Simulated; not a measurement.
Input (r2SCANh/def2-TZVPD):

Input:
```yaml
crystal:
  periodic: [false, false, false]
  atoms:
    - {symbol: Sn, position_ang: [-0.02231820, 0.02218151, -0.01021587]}
    - {symbol: H, position_ang: [0.26167273, -1.13672385, -1.25421430]}
    - {symbol: H, position_ang: [-0.60513251, -0.78890477, 1.39467242]}
    - {symbol: H, position_ang: [1.45936983, 0.81655287, 0.37033548]}
basis:
  gaussian:
    orbitals: def2-TZVPD
hamiltonian:
  xc: {name: r2SCANh}
magnetization: {spin_polarized: true, initial_magnetization: 1}
output: {forces: true}
```

Output:

```
Functional definition: r2SCANh
integrals: 0.02 GiB planned
562 factors; their error is unknown
mean field: 0.27 GiB planned
mean field evaluation 1: about -5880.1533 eV, gradient 8.0e0 eV
mean field evaluation 2: about -5880.4184 eV, gradient 5.8e0 eV
mean field evaluation 4: about -5880.5657 eV, gradient 1.8e-1 eV
mean field evaluation 8: about -5880.5940 eV, gradient 3.0e-2 eV
mean field evaluation 16: about -5880.5940 eV, gradient 5.3e-5 eV
mean field -5880.59399545 eV, -216.1078433230 hartree, gradient 5.3e-5 eV, S^2 0.753142; 0 other end points of the search recorded, 0 dependent functions left out
the calculation of the forces begins
reference -5880.59401257 eV, -216.1078439520 hartree; 13, 12 occupied and 70, 71 virtual orbitals, 562 factors
Total energy: -5880.59401257 eV, -216.1078439520 hartree
Atom 0 at    -0.022318     0.022182    -0.010216 Å, force     0.128418    -0.127686     0.058847 eV/Å
Atom 1 at     0.261673    -1.136724    -1.254214 Å, force    -0.032987     0.110815     0.107156 eV/Å
Atom 2 at    -0.605133    -0.788905     1.394672 Å, force     0.044141     0.079880    -0.128587 eV/Å
Atom 3 at     1.459370     0.816553     0.370335 Å, force    -0.139572    -0.063010    -0.037415 eV/Å
Dipole moment:    -0.050977     0.050669    -0.023339 e Å
```
